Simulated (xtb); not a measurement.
xtb input:

```bash
xtb mol.xyz --gfn 1 --sp --chrg 1 --uhf 0
```
mol.xyz:
```
3

In     0.00000000     0.00000000     0.00000000
Cl    -0.00000000    -0.00000000    -2.22420788
Cl     0.00000000     0.00000000     2.22420788
```

Problem. Which total energy does the run end on?

Solution. -9.62147 Eh (GFN1-xTB).
